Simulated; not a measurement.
BH2(NMe2) (C2H8BN). Total charge 0; singlet. Geometry PBE0-D4/def2-SVP; atoms count from 1.

```xyz
12

B     1.066    0.173    1.156
C    -0.624    1.123   -0.415
C    -0.186   -1.254   -0.463
N     0.128    0.021    0.139
H     1.654   -0.803    1.564
H     1.270    1.278    1.606
H    -0.435    1.229   -1.498
H    -0.343    2.059    0.082
H    -1.711    0.968   -0.285
H     0.414   -2.047    0.000
H    -1.255   -1.502   -0.337
H     0.023   -1.244   -1.548
```

Another isomer (singlet) lies 1.44 eV lower at PBE0-D4/def2-TZVP; other spin states weren't run for this one.

Estimate the Mulliken populations from the PBE0/def2-TZVP orbitals of the program.


```tsv
atom	charge (e)
B1	-0.14
C2	-0.30
C3	-0.30
N4	-0.01
H5	-0.02
H6	-0.02
H7	0.12
H8	0.14
H9	0.12
H10	0.14
H11	0.12
H12	0.12
```
Mulliken values depend strongly on the basis.

And the Mayer bond orders between heavy atoms (over 0.3)?

B1–N4 1.49 (1.39 Å); C2–N4 0.95 (1.44 Å); C3–N4 0.95 (1.44 Å).
